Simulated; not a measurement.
Frontier orbitals of C$_{4}$F$_{9}$O$_{3}$S−, SMILES `O=S(=O)([O-])C(F)(F)C(F)(F)C(F)(F)C(F)(F)F`.

Total charge -1; spin multiplicity 1. All single points use the PBE0-D4/def2-TZVPD geometry. It is one conformer, not always the lowest. Basis def2-TZVPPD, the Gaussian-basis code of the program.

Orbital energies of one run (eV). Highest occupied ones, from the top: -6.21, -7.16, -7.69, -7.70, -8.68, -8.69, -9.69, -11.18, -11.31, -11.52, -11.59, -11.81, -11.92, -12.14. Empty: 4.06, 4.52, 4.56, 4.58, 4.93, 4.94.

Problem. Which functional gave them?
A. revPBE
B. CAM-B3LYP
C. LC-ωPBE
D. HSE06 (plane-wave form)

Solution. C. HOMO energies: LC-ωPBE -6.21, HSE06 -2.99, CAM-B3LYP -4.92, revPBE -1.64 eV.

LC-ωPBE has ω = 0.4 bohr⁻¹.

Wall-clock times of runs on this molecule (17 atoms): PBE0-D4/def2-TZVPPD single point, 2.5 s; PBE0-D4/def2-TZVPD relaxation, 25 s. They ran on one NVIDIA H100 GPU, with 11 threads (processor not recorded). The program was a development build.
